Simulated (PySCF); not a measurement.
Two species compared at the same levels of theory.

First species: C7H5BF2O.
SMILES: `O=Cc1ccc(B(F)F)cc1`

Second species: thiophen-2-ol, C₄H₄OS.
SMILES: `Oc1cccs1`

Levels: wB97X-D/def2-SVPD for dipole moment, HOMO energy, LUMO energy, HOMO–LUMO gap, static isotropic polarisability and electronic spatial extent ⟨r²⟩ about the centre of nuclear charge; TDDFT wB97X-D/def2-SVPD for lowest singlet excitation; PBE0-D3(BJ)/def2-SVP for rotational constant A and rotational constant C. Geometries: PBE0-D3(BJ)/def2-SVP. Each structure is a single optimised conformer of the isolated species, non-relativistic unless stated; the electronic structure was computed with PySCF and density fitting.

The conformers computed, where there is a choice (atom-mapped SMILES and torsion angles):
- `[O:1]=[CH:2][c:3]1[cH:4][cH:5][c:6]([B:7]([F:8])[F:9])[cH:10][cH:11]1`: O1–C2–C3–C4 0°, C5–C6–B7–F8 0°
- `[OH:1][c:2]1[cH:3][cH:4][cH:5][s:6]1`: H–O1–C2–C3 -161°

| property | column X | column Y |
| --- | --- | --- |
| dipole moment | 1.87 D | 0.84 D |
| HOMO energy | -9.88 eV | -8.08 eV |
| LUMO energy | -0.98 eV | 1.35 eV |
| HOMO–LUMO gap | 8.90 eV | 9.43 eV |
| lowest singlet excitation | 3.75 eV | 5.05 eV |
| static isotropic polarisability | 98.1 au | 67.1 au |
| electronic spatial extent ⟨r²⟩ about the centre of nuclear charge | 2138 bohr² | 584 bohr² |
| rotational constant A | 3.406 GHz | 5.338 GHz |
| rotational constant C | 0.458 GHz | 2.032 GHz |

Question: Which column belongs to which species?

Answer: Column X is the first species and column Y the second. The first has 16 atoms and 78 electrons, the second 10 and 52.

Question: How does each property change from the first species to the second?

Answer: dipole moment -1.03 D; HOMO energy +1.80 eV; LUMO energy +2.33 eV; HOMO–LUMO gap +0.53 eV; lowest singlet excitation +1.30 eV; static isotropic polarisability -31.0 au; electronic spatial extent ⟨r²⟩ about the centre of nuclear charge -1554 bohr²; rotational constant A +1.932 GHz; rotational constant C +1.574 GHz.

On the first: No computed singlet falls in the visible range (750 to 380 nm, 1.65 to 3.26 eV); S1 lies 0.49 eV above its blue end. In wavenumbers S1 is 30300 cm⁻¹ (1 eV = 8065.54 cm⁻¹).

On the second: The polarisability is 9.94 Å³ as a volume (1 au = 0.148185 Å³), or 1.29 au for each of the 52 electrons. In wavenumbers S1 is 40800 cm⁻¹ (1 eV = 8065.54 cm⁻¹).

Wall-clock times with 10 to 16 atoms in the input: TDDFT wB97X-D/def2-SVPD (2 runs), 40 s to 1.9 min each; PBE0-D3(BJ)/def2-SVP geometry optimisation (2 runs), 19 s to 3.6 min each. They ran on one thread (processor not recorded). This isn't a like-for-like benchmark.
